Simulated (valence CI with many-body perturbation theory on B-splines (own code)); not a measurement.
Values are calculated unless marked as measured or tabulated.
## Level structure of No52+

Level of theory: configuration interaction combined with many-body perturbation theory (CI+MBPT): four valence electrons over a frozen Dirac-Fock core [Kr] 4d10, radial functions for each j: 7 s, 7 p, 7 d, 7 f, 4 g, 2 h, with the one-electron correlation potential Σ1, the two-electron term Σ2, the three-electron term Σ3, Breit, model QED; selected CI, second order for the rest, scaled by the run's own slope (own B-spline code, finite nucleus).

The last digits are not significant, and no measured levels were compared; by estimate large intervals hold to a few tenths of a per cent, small ones and those within an open d or f shell to about a per cent. The list stops below the first excitations out of the core.

Levels 91 to 107 of 107, with energies above the lowest level, (4f5/2^4) J=4. "Leading %" is the weight of the configuration and term that name the level; weights of strongly mixed levels are sums over their largest components and can fall short. In the jj column 3d3/2^4 stands for four electrons in 3d with j = 3/2.

| No. | Configuration | Term | J | E (cm⁻¹) | Leading % | Second component | g | Leading jj |
| --- | --- | --- | --- | --- | --- | --- | --- | --- |
| 91 | 4f⁴ | ³G | 5 | 797200 | 45 | 26 % 4f⁴ ³H | 1.074 | 4f5/2 4f7/2^3 (92 %) |
| 92 | 4f⁴ | ³P | 0 | 806960 | 70 | 30 % 4f⁴ ¹S |  | 4f5/2 4f7/2^3 (52 %) |
| 93 | 4f⁴ | ³K | 8 | 832920 | 48 | 20 % 4f⁴ ⁵I | 1.100 | 4f7/2^4 (96 %) |
| 94 | 4f⁴ | ¹G | 4 | 857240 | 63 | 23 % 4f⁴ ³F | 1.056 | 4f5/2 4f7/2^3 (69 %) |
| 95 | 4f⁴ | ³F | 3 | 868460 | 68 | 16 % 4f⁴ ³D | 1.080 | 4f5/2 4f7/2^3 (99 %) |
| 96 | 4f⁴ | ¹I | 6 | 873330 | 64 | 22 % 4f⁴ ³H | 1.024 | 4f5/2 4f7/2^3 (95 %) |
| 97 | 4f⁴ | ¹H | 5 | 873540 | 40 | 27 % 4f⁴ ³H | 1.052 | 4f5/2 4f7/2^3 (54 %) |
| 98 | 4f⁴ | ¹D | 2 | 885510 | 34 | 21 % 4f⁴ ³P | 1.097 | 4f7/2^4 (88 %) |
| 99 | 4f⁴ | ³P | 1 | 900340 | 85 | 13 % 4f⁴ ³D | 1.361 | 4f5/2 4f7/2^3 (98 %) |
| 100 | 4f⁴ | ³H | 5 | 910920 | 47 | 28 % 4f⁴ ¹H | 1.052 | 4f5/2 4f7/2^3 (52 %) |
| 101 | 4f⁴ | ¹D | 2 | 928740 | 55 | 27 % 4f⁴ ³P | 1.125 | 4f5/2 4f7/2^3 (49 %) |
| 102 | 4f⁴ | ¹S | 0 | 931510 | 75 | 21 % 4f⁴ ³P |  | 4f5/2^2 4f7/2^2 (45 %) |
| 103 | 4f⁴ | ³H | 6 | 961880 | 52 | 18 % 4f⁴ ¹I | 1.109 | 4f7/2^4 (90 %) |
| 104 | 4f⁴ | ³F | 4 | 969100 | 43 | 24 % 4f⁴ ¹G | 1.129 | 4f7/2^4 (92 %) |
| 105 | 4f⁴ | ¹G | 4 | 987310 | 34 | 26 % 4f⁴ ³G | 1.042 | 4f7/2^4 (78 %) |
| 106 | 4f⁴ | ¹D | 2 | 1056400 | 47 | 22 % 4f⁴ ³D | 1.048 | 4f7/2^4 (72 %) |
| 107 | 4f⁴ | ¹S | 0 | 1176600 | 55 | 43 % 4f⁴ ³P |  | 4f7/2^4 (78 %) |

Time and hardware: the run behind this took 2.2 min of wall time on one thread of Intel Xeon at 2.3 GHz. The host was shared, so the time is rough.
